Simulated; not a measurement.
The multiplicity was assumed; other spin states weren't computed. The geometry has D3h symmetry (within 0.05 Å) and had no frequency check at the DFT level, so a distortion to lower symmetry isn't ruled out.

Species: Mg3O3 cluster started as a six-membered ring (charge 0, multiplicity 1), formula Mg3O3.

Task: How many basis functions does frozen-core CCSD(T)/def2-TZVPP // B3LYP-D3(BJ)/def2-SVP use, how many core orbitals are frozen, and how many electrons are correlated?

Result: 189 basis functions and 6 frozen orbitals, which leaves 48 correlated electrons. Core time is of the order of minutes.
